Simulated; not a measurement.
Values are calculated unless marked as measured or tabulated.
Dy3+, configuration [Xe] 4f9. Level of theory: scalar-relativistic Kohn-Sham, PBE, spin-polarised, spherical densities, point nucleus; open shells are filled with parallel spins first (spin-orbit coupling, left out, can overturn this in heavy ions) (a radial shooting solver on a logarithmic mesh with Libxc functionals).

Normalised radial functions P(r) = r R(r), r in bohr:

r         5s down   4f up  4f down
0.001154   0.0522  0.0000   0.0000
0.001527   0.0648  0.0000   0.0000
0.002021   0.0798  0.0000   0.0000
0.002653   0.0966  0.0000   0.0000
0.00351    0.1154  0.0000   0.0000
0.004644   0.1347  0.0000   0.0000
0.006096   0.1516  0.0000   0.0000
0.008066   0.1630  0.0000   0.0000
0.01067    0.1623  0.0000   0.0000
0.01412    0.1418  0.0001   0.0001
0.01853    0.0950  0.0004   0.0004
0.02452    0.0146  0.0010   0.0010
0.03245   -0.0926  0.0027   0.0027
0.04293   -0.2010  0.0070   0.0069
0.05635   -0.2599  0.0169   0.0167
0.07456   -0.2122  0.0399   0.0393
0.09865   -0.0248  0.0883   0.0869
0.1305     0.2348  0.1804   0.1776
0.1713     0.3779  0.3302   0.3249
0.2267     0.2220  0.5513   0.5421
0.2999    -0.2086  0.8103   0.7961
0.3937    -0.5402  1.0284   1.0100
0.5209    -0.3880  1.1285   1.1098
0.6893     0.2414  1.0592   1.0450
0.912      0.8617  0.8593   0.8554
1.197      1.0424  0.6150   0.6255
1.584      0.7843  0.3781   0.3997
2.096      0.3856  0.1957   0.2189
2.773      0.1202  0.0816   0.0986
3.64       0.0228  0.0262   0.0349
4.816      0.0020  0.0053   0.0080

5s down: eigenvalue -77.055 eV, 4 radial nodes at r = 0.0256, 0.101, 0.265, 0.627 bohr, <r> = 1.28 bohr, 90 % of the charge inside 1.84 bohr. 4f up: eigenvalue -36.297 eV, 0 radial nodes, <r> = 0.796 bohr, 90 % of the charge inside 1.35 bohr. 4f down: eigenvalue -32.340 eV, 0 radial nodes, <r> = 0.823 bohr, 90 % of the charge inside 1.42 bohr.

Time and hardware: the calculation behind this took 0.36 s of wall time on one thread (processor not recorded).
